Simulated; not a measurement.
`CB(F)C[SiH3]`, one more setting.

```yaml
crystal:
  periodic: [false, false, false]
  atoms:
    - {symbol: C, position_ang: [1.008443, -0.820879, 1.485214]}
    - {symbol: B, position_ang: [0.665533, -0.799950, -0.039150]}
    - {symbol: F, position_ang: [1.642143, -1.125190, -0.895174]}
    - {symbol: C, position_ang: [-0.715169, -0.419207, -0.642254]}
    - {symbol: Si, position_ang: [-0.836783, 1.438043, -0.926785]}
    - {symbol: H, position_ang: [0.937402, -1.857988, 1.838064]}
    - {symbol: H, position_ang: [0.322323, -0.229189, 2.093613]}
    - {symbol: H, position_ang: [2.034640, -0.499601, 1.679425]}
    - {symbol: H, position_ang: [-1.536200, -0.670692, 0.036374]}
    - {symbol: H, position_ang: [-0.885205, -0.898927, -1.610974]}
    - {symbol: H, position_ang: [-0.661638, 2.168397, 0.357602]}
    - {symbol: H, position_ang: [0.213942, 1.893883, -1.873861]}
    - {symbol: H, position_ang: [-2.169033, 1.786602, -1.487097]}
basis:
  gaussian: {orbitals: x2c-TZVPPall, point_charges: [{charge: -1.00, position_ang: [4.881, 0.215, -0.780]}]}
magnetization: {spin_polarized: true, initial_magnetization: 2}
hamiltonian: {xc: {name: r2SCAN50}}
output: {forces: true}
```

```sh
$ dft run in.yaml --threads 4 --pin off --events-out ev --progress --plain --max-ram 10444MiB
```

Output, abridged:

```
Functional definition: r2SCAN50
1620 factors; their error is unknown
mean field evaluation 1: about -13476.7240 eV, gradient 4.3e1 eV
mean field evaluation 2: about -13460.3039 eV, gradient 6.4e1 eV
mean field evaluation 4: about -13487.3288 eV, gradient 9.2e0 eV
mean field evaluation 8: about -13488.4059 eV, gradient 4.3e-1 eV
mean field evaluation 16: about -13488.4732 eV, gradient 1.3e-2 eV
mean field -13488.47322143 eV, -495.6922480720 hartree, gradient 3.8e-5 eV, S^2 2.012519; 2 other end points of the search recorded, 0 dependent functions left out
reference -13488.47323166 eV, -495.6922484481 hartree; 25, 23 occupied and 253, 255 virtual orbitals, 1620 factors
Total energy: -13488.47323166 eV, -495.6922484481 hartree
Relativity: scalar
Atom 0 at     1.008443    -0.820879     1.485214 Å, force    -0.270111    -0.483838     3.334530 eV/Å
Atom 1 at     0.665533    -0.799950    -0.039150 Å, force     3.047382    -0.230292    -2.371570 eV/Å
Atom 2 at     1.642143    -1.125190    -0.895174 Å, force    -0.446647    -0.005665     0.193539 eV/Å
Atom 3 at    -0.715169    -0.419207    -0.642254 Å, force    -3.222965     0.973614    -0.273950 eV/Å
Atom 4 at    -0.836783     1.438043    -0.926785 Å, force     1.131064     0.349779     0.251682 eV/Å
Atom 5 at     0.937402    -1.857988     1.838064 Å, force    -0.053747     0.081069    -0.079303 eV/Å
Atom 6 at     0.322323    -0.229189     2.093613 Å, force     0.112102    -0.054571    -0.421700 eV/Å
Atom 7 at     2.034640    -0.499601     1.679425 Å, force    -0.190243     0.251758    -0.820006 eV/Å
Atom 8 at    -1.536200    -0.670692     0.036374 Å, force     0.194158    -0.209268    -0.291728 eV/Å
Atom 9 at    -0.885205    -0.898927    -1.610974 Å, force     0.324998    -0.453407     0.488566 eV/Å
Atom 10 at    -0.661638     2.168397     0.357602 Å, force    -0.159401    -0.161603    -0.191497 eV/Å
Atom 11 at     0.213942     1.893883    -1.873861 Å, force    -0.275054    -0.112263     0.153593 eV/Å
Atom 12 at    -2.169033     1.786602    -1.487097 Å, force    -0.216200     0.034094    -0.062656 eV/Å
Dipole moment:     0.090081    -0.092156     0.273779 e Å
```

It took 9 s on 4 threads of an Intel Xeon 6975P-C on a shared host, with 1.1 GiB of host memory at the peak.
